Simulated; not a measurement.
`C[SiH2][O][GeH3]`. The species carries charge 0 and has multiplicity 1.

```tsv
atom	x (Å)	y (Å)	z (Å)
C1	1.391	0.072	1.764
Si2	0.305	-0.665	0.449
O3	-0.325	0.544	-0.458
Ge4	-1.416	0.592	-1.856
H5	2.208	0.643	1.316
H6	1.825	-0.716	2.385
H7	0.819	0.741	2.410
H8	-0.796	-1.461	1.070
H9	1.091	-1.594	-0.415
H10	-1.578	2.077	-2.201
H11	-2.757	-0.044	-1.453
H12	-0.768	-0.189	-3.012
```

What are the harmonic wavenumbers in cm⁻¹ at PBE0-D4/def2-TZVP (finite differences of forces, unscaled)? (An estimate is asked.)

The calculation gave: 28, 36, 95, 160, 208, 500, 534, 636, 648, 706, 737, 770, 848, 872, 874, 877, 937, 979, 1031, 1275, 1444, 1449, 2154, 2156, 2180, 2184, 2189, 3050, 3135, 3141.

Is this a minimum?

Yes, all 30 modes are real.

Give the ideal-gas thermochemistry at 298.15 K and 1 bar (rigid rotor, harmonic oscillator; point group Cs, symmetry number 1).

Zero-point energy 214.3 kJ/mol; H(298) − E = 237.5 kJ/mol; entropy 381.2 J/(mol·K), of which translation 170.2, rotation 113.1, vibration 97.9; G(298) − E = 123.9 kJ/mol. Modes under 100 cm⁻¹ are hindered rotations or soft bends, so the harmonic entropy is rough.

And at 400, 500, 600, 800 and 1000 K?


```csv
T (K),H − E (kJ/mol),S (J/mol/K),G − E (kJ/mol)
400,250.8,419.2,83.1
500,266.1,453.3,39.4
600,283.2,484.5,-7.5
800,321.8,539.8,-110.1
1000,364.6,587.5,-222.9
```

Wall times of runs on this molecule (12 atoms): PBE0-D4/def2-TZVP relaxation, 30 s; PBE0-D4/def2-TZVP vibrational analysis, 2.5 min. They ran on 4 threads of Arm Neoverse V2. The hosts were shared, and the program was a development build.
